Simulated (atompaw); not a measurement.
**Pseudopotential generation for fermium: PAW (atompaw), PBE, scalar-relativistic.**

Input for atompaw 4.2.0.5:

```
Fm 100
GGA-PBE scalarrelativistic loggrid 2001 logderivrange -8 5 326
7 7 6 5 0 0
7 0 0
7 1 0
6 2 1
5 3 11
0 0 0
c
c
c
c
c
v
v
c
c
c
c
v
v
c
c
c
v
c
c
2
3.00 2.25 2.95 2.65
n
n
y
2.5
n
custom polynom2 7 10 vanderbiltortho sinc
bessel
2.35
1.90
2.75
3.00
3.00
3.00
PWSCFOUT
UPFDX 0.0125d0 UPFXMIN -7.d0 UPFZMESH 100.d0
END
```

Command:

```bash
atompaw < Fm.input > Fm.log
```

Resulting log (summary file):

```
Completed calculations for Fm (AE)

 Exchange-correlation type: GGA, Perdew-Burke-Ernzerhof

 Radial integration grid is logarithmic
 r0 =   6.9762227E-05 h =   6.9762227E-03   n =      2001 rmax =   8.0000000E+01

 Scalar relativistic calculation

 AEatom converged in  40 iterations
   nz     = 100.00
   delta  =       8.131180581174E-15

 All Electron Orbital energies:
  n  l      occupancy      energy
  1  0      2.0000000E+00 -1.0511351E+04
  2  0      2.0000000E+00 -2.0321774E+03
  3  0      2.0000000E+00 -5.2737393E+02
  4  0      2.0000000E+00 -1.4168335E+02
  5  0      2.0000000E+00 -3.3650545E+01
  6  0      2.0000000E+00 -5.7997955E+00
  7  0      0.0000000E+00 -1.2369593E+00
  2  1      6.0000000E+00 -1.6290272E+03
  3  1      6.0000000E+00 -4.1773372E+02
  4  1      6.0000000E+00 -1.0605586E+02
  5  1      6.0000000E+00 -2.2239909E+01
  6  1      6.0000000E+00 -3.1392259E+00
  7  1      0.0000000E+00 -7.9825730E-01
  3  2      1.0000000E+01 -3.3564010E+02
  4  2      1.0000000E+01 -7.4776655E+01
  5  2      1.0000000E+01 -1.1522662E+01
  6  2      1.0000000E+00 -1.0712745E+00
  4  3      1.4000000E+01 -4.3144966E+01
  5  3      1.1000000E+01 -1.7843952E+00

 Total energy
   Total                    :   -69465.30362433734990

 ---
 Completed calculations for Fm (SC)

 Exchange-correlation type: GGA, Perdew-Burke-Ernzerhof

 Radial integration grid is logarithmic
 r0 =   6.9762227E-05 h =   6.9762227E-03   n =      2001 rmax =   8.0000000E+01

 Scalar relativistic calculation

 SCatom converged in   4 iterations
   nz     = 100.00
   delta  =       5.255801211225E-16

 Valence Electron Orbital energies:
  n  l      occupancy      energy
   6  0      2.0000000E+00 -5.7997955E+00
   7  0      0.0000000E+00 -1.2369593E+00
   6  1      6.0000000E+00 -3.1392259E+00
   7  1      0.0000000E+00 -7.9825730E-01
   6  2      1.0000000E+00 -1.0712745E+00

 Total energy
   Total                    :   -69465.30362430722744
   Valence                  :    -1160.37014213332941

 PAW parameters:
       lmax =            2
         rc =    3.0137335682294881
        irc =         1531
   rc_shape =    2.2640311142592959
    rc_vloc =    2.9513141349087531
    rc_core =    2.6580814224664318
   Vloc: truncated form - Vps(r)=A.sin(qr)/r for r<rc
   Projector type: improved polynomial pseudization + Vanderbilt ortho.
   Sinc^2 compensation charge shape zeroed at   2.2640E+00

 Number of basis functions     6
 No.   n  nodes  l      Energy         Cp coeff         Occ
  1    6    5    0   -0.5799796E+01 -0.5644328E+00  0.2000000E+01
  2    7    6    0   -0.1236959E+01 -0.1761665E+01  0.0000000E+00
  3    6    4    1   -0.3139226E+01 -0.2867998E+02  0.6000000E+01
  4    7    5    1   -0.7982573E+00  0.1076131E+03  0.0000000E+00
  5    6    3    2   -0.1071275E+01  0.1944129E+02  0.1000000E+01
  6  999    4    2    0.2500000E+01 -0.3499465E+01  0.0000000E+00

 Eigenvalues of overlap operator (in the basis of projectors):
    1        8.66313903E-01
    2        1.20059821E+00
    3        2.38914125E+00
    4        6.40761218E+00
    5        1.90214368E+04
    6        1.69199712E+05

 Orbital leakage outside PAW augmentation regions
   orb  is_core?  %out_of_sphere
   1 0    T           0.00
   2 0    T           0.00
   3 0    T           0.00
   4 0    T           0.00
   5 0    T           0.00
   6 0    F           0.08
   7 0    F          52.01
   2 1    T           0.00
   3 1    T           0.00
   4 1    T          -0.00
   5 1    T           0.00
   6 1    F           1.40
   7 1    F          82.77
   3 2    T           0.00
   4 2    T          -0.00
   5 2    T           0.00
   6 2    F          26.59
   4 3    T           0.00
   5 3    T           0.49

 Summary of PAW energies
   Total valence energy     :  -1160.37127443565009
   Smooth energy            :     15.42912101863361
   One center               :  -1175.80039545428372
   Smooth kinetic           :      4.32933040377935
   Vloc energy              :      4.21562426514711
   Smooth exch-corr         :     -2.82335786724949
   One-center xc            :  -1097.68688188321107
```

The run took about 24 s on one core of a shared server CPU.
